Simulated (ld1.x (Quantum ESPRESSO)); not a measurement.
# Configuration tests for californium (TM)

```json
{"Element": "Cf (Z = 98)", "Generator": "ld1.x (Quantum ESPRESSO) 7.5", "Type": "norm-conserving Troullier–Martins (Kleinman–Bylander form)", "Functional": "PBEsol", "Relativity": "scalar-relativistic", "Frozen core": "[Xe] 4f14 5d10 5f9", "Valence charge": "11", "Reference configuration": "6s2 6p6 6d1 7s1.5 7p0.5", "Partial waves": "6s (bound): rc 1.95 bohr; 6p (bound): rc 2.60 bohr; 6d (bound): rc 3.15 bohr", "Local potential": "all-electron potential smoothed inside 1.85 bohr (lloc = -1)", "Core correction": "none"}
```

Occupied shells without a wave of their own: 7p, 7s. They enter only through the test configuration that unscreens the potential.

Energies are relative to the spin-unpolarised reference configuration 6s2 6p6 6d1 7s1.5 7p0.5; without spin polarisation the order of configurations can differ from experiment.

```csv
valence configuration,charge,ΔE all-electron (eV),error AE − PS (meV)
6s2 6p6 6d1 7s2 7p0,0,-1.857,+196
6s2 6p6 6d1 7s1 7p0,+1,5.543,-350
6s2 6p6 6d1 7s0 7p0,+2,18.723,-1246
6s2 6p5 6d1 7s2 7p0,+1,30.059,+143
6s2 6p6 6d0 7s2 7p1,0,-0.651,+314
```

What are ΔE and the potential's error for 6s2 6p6 6d1 7s0 7p1?

ΔE = 10.303 eV all-electron; the error (AE − PS) is -897 meV.

What are ΔE and the potential's error for 6s2 6p6 6d1.5 7s1.5 7p0?

ΔE = -0.401 eV all-electron; the error (AE − PS) is -28 meV.

Levels in the configuration 6s2 6p6 6d1.5 7s1.5 7p0:

```csv
level,all-electron (eV),pseudo (eV)
6s,-59.812,-59.824
6p,-26.796,-26.812
6d,-1.664,-1.682
7s,-4.605,-5.058
```

ld1.x printed “convergence not achieved” for 7 of the counted tests; their residual had stalled under 1e-8, short of the target of 1e-14. The 7p, 7s levels have no wave, so the channel is fitted at the deeper level alone: the likely source of the large errors.

The potential misses its own reference levels by up to 0.5 eV.

Cost: the run behind this took 4.2 s on one thread (processor not recorded).
